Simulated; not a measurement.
All-electron atom: Ac+ in [Rn] 7s2.

Method: Dirac Kohn-Sham, RPBE, spin-unpolarised, spherical densities, point nucleus; computed with a radial shooting solver on a logarithmic mesh with Libxc functionals.

Energy parts (Ry):
total: -51573.1367
kinetic: 62210.0504
electron-nucleus: -132210.3287
Hartree: 19329.1894
exchange-correlation: -902.0478

Orbitals (lengths in bohr, moments of r in powers of bohr; r(90%) holds 90 % of the orbital's charge):
1s1/2: occ. 2; eigenvalue (Ry) -7857.112; <r^4> 2.327e-07; r(90%) 0.0264; <1/r> 116.1
2s1/2: occ. 2; eigenvalue (Ry) -1449.303; <r^4> 0.00003213; r(90%) 0.0938; <1/r> 29.12
2p1/2: occ. 2; eigenvalue (Ry) -1395.578; <r^4> 0.00001858; r(90%) 0.0815; <1/r> 29.01
2p3/2: occ. 4; eigenvalue (Ry) -1156.619; <r^4> 0.00003335; r(90%) 0.0945; <1/r> 21.93
3s1/2: occ. 2; eigenvalue (Ry) -361.7098; <r^4> 0.001147; r(90%) 0.228; <1/r> 10.62
3p1/2: occ. 2; eigenvalue (Ry) -337.4141; <r^4> 0.0009798; r(90%) 0.220; <1/r> 10.52
3p3/2: occ. 4; eigenvalue (Ry) -282.8450; <r^4> 0.001502; r(90%) 0.244; <1/r> 8.649
3d3/2: occ. 4; eigenvalue (Ry) -244.0890; <r^4> 0.0009603; r(90%) 0.219; <1/r> 8.551
3d5/2: occ. 6; eigenvalue (Ry) -232.8380; <r^4> 0.001087; r(90%) 0.226; <1/r> 8.163
4s1/2: occ. 2; eigenvalue (Ry) -90.25146; <r^4> 0.02377; r(90%) 0.483; <1/r> 4.541
4p1/2: occ. 2; eigenvalue (Ry) -79.43713; <r^4> 0.02447; r(90%) 0.488; <1/r> 4.427
4p3/2: occ. 4; eigenvalue (Ry) -65.46062; <r^4> 0.03629; r(90%) 0.538; <1/r> 3.785
4d3/2: occ. 4; eigenvalue (Ry) -48.15231; <r^4> 0.03908; r(90%) 0.550; <1/r> 3.600
4d5/2: occ. 6; eigenvalue (Ry) -45.56267; <r^4> 0.04368; r(90%) 0.566; <1/r> 3.464
4f5/2: occ. 6; eigenvalue (Ry) -22.88495; <r^4> 0.05058; r(90%) 0.587; <1/r> 3.180
4f7/2: occ. 8; eigenvalue (Ry) -22.23272; <r^4> 0.05346; r(90%) 0.595; <1/r> 3.129
5s1/2: occ. 2; eigenvalue (Ry) -19.74531; <r^4> 0.4597; r(90%) 1.01; <1/r> 1.982
5p1/2: occ. 2; eigenvalue (Ry) -15.68368; <r^4> 0.5673; r(90%) 1.07; <1/r> 1.867
5p3/2: occ. 4; eigenvalue (Ry) -12.55281; <r^4> 0.8521; r(90%) 1.18; <1/r> 1.633
5d3/2: occ. 4; eigenvalue (Ry) -6.64906; <r^4> 1.577; r(90%) 1.38; <1/r> 1.402
5d5/2: occ. 6; eigenvalue (Ry) -6.19585; <r^4> 1.788; r(90%) 1.42; <1/r> 1.353
6s1/2: occ. 2; eigenvalue (Ry) -3.48159; <r^4> 11.68; r(90%) 2.27; <1/r> 0.8268
6p1/2: occ. 2; eigenvalue (Ry) -2.35258; <r^4> 19.47; r(90%) 2.58; <1/r> 0.7276
6p3/2: occ. 4; eigenvalue (Ry) -1.85125; <r^4> 31.60; r(90%) 2.92; <1/r> 0.6351
7s1/2: occ. 2; eigenvalue (Ry) -0.67423; <r^4> 444.1; r(90%) 5.66; <1/r> 0.3183

The highest occupied level is 7s1/2 at -9.173 eV. For comparison, the ionisation energy in NIST's Atomic Spectra Database is 11.75 eV (semi-empirical). In exact Kohn-Sham theory the highest level is minus the ionisation energy, but local and semilocal functionals leave it too shallow, through self-interaction and a potential that decays too fast; potentials with the right tail come closer. The density falls to 0.001 e/bohr^3 at r = 5.15 bohr.

The calculation behind this needed 0.21 s of wall time on one thread (processor not recorded).
